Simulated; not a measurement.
Reactions of ClFGeH₄OSi, SMILES `[OH][GeH]([F])[SiH2]Cl`.

Program: an electronic-structure code. Geometries: PBE0-D4/def2-TZVP. ΔE: electronic, gas phase. CCSD(T)/CBS is the MP2 limit (def2-TZVPP, def2-QZVPP) plus CCSD(T) − MP2 in def2-TZVPP, frozen cores. This one scheme is used for every species. DFT in def2-TZVPP. For Ge outer-core shells are correlated without core-valence functions, which leaves a few kJ/mol of doubt a bond. Scalar relativity is left out up to krypton. One conformer a species, not always the lowest.

```json
{"reaction": "`[OH][GeH]([F])[SiH2]Cl` + dimethyl ether → `CO[SiH2]Cl` + `[CH3][GeH]([OH])[F]`", "ωB97X-V (kcal/mol)": "-42.8", "ωB97M-V (kcal/mol)": "-44.2", "HF/CBS(def2) (kcal/mol)": "-47.2", "CCSD(T)/CBS(def2) (kcal/mol)": "-45.2"}
{"reaction": "`[OH][GeH]([F])[SiH2]Cl` + `O[SiH](O)[SiH3]` → `[OH][GeH]([F])[SiH3]` + `O[SiH](O)[SiH2]Cl`", "ωB97X-V (kcal/mol)": "-0.3", "ωB97M-V (kcal/mol)": "-0.2", "HF/CBS(def2) (kcal/mol)": "-2.0", "CCSD(T)/CBS(def2) (kcal/mol)": "-0.4"}
{"reaction": "`[OH][GeH]([F])[SiH2]Cl` + `OCCCCl` → `[OH][GeH]([F])[CH2]Cl` + `OCC[SiH2]Cl`", "ωB97X-V (kcal/mol)": "-2.4", "ωB97M-V (kcal/mol)": "-3.4", "HF/CBS(def2) (kcal/mol)": "-3.1", "CCSD(T)/CBS(def2) (kcal/mol)": "-3.2"}
{"reaction": "`[OH][GeH]([F])[SiH2]Cl` + `BN[SiH2][SiH3]` → `BN([SiH2][SiH3])[SiH2]Cl` + `[OH][GeH2][F]`", "ωB97X-V (kcal/mol)": "-11.3", "ωB97M-V (kcal/mol)": "-12.1", "HF/CBS(def2) (kcal/mol)": "-13.7", "CCSD(T)/CBS(def2) (kcal/mol)": "-12.2"}
{"reaction": "`[OH][GeH]([F])[SiH2]Cl` + silicon tetrafluoride → `[OH][GeH]([F])[F]` + `F[Si](F)(F)[SiH2]Cl`", "ωB97X-V (kcal/mol)": "19.8", "ωB97M-V (kcal/mol)": "21.9", "HF/CBS(def2) (kcal/mol)": "22.0", "CCSD(T)/CBS(def2) (kcal/mol)": "23.2"}
{"reaction": "`[OH][GeH]([F])[SiH2]Cl` + NH₃ → `[NH2][GeH]([OH])[F]` + `[SiH3]Cl`", "ωB97X-V (kcal/mol)": "-4.9", "ωB97M-V (kcal/mol)": "-4.8", "HF/CBS(def2) (kcal/mol)": "-10.3", "CCSD(T)/CBS(def2) (kcal/mol)": "-4.7"}
```

Largest T1 diagnostic: 0.013, for `BN[SiH2][SiH3]`.

Wall times of runs on species here (4 to 15 atoms): PBE0-D4/def2-TZVPP single point (19 runs), 0.46 to 6.5 s each on 2 to 4 threads, plus one NVIDIA H100 GPU for one of the runs; PBE0-D4/def2-TZVP vibrational analysis (14 runs), 7.5 s to 3.6 min each on 2 to 4 threads, plus one NVIDIA H100 GPU for one of the runs. They ran on various AMD EPYC, Arm Neoverse and Intel Xeon processors (where recorded). Some hosts and some GPUs were shared, and the program was a development build.
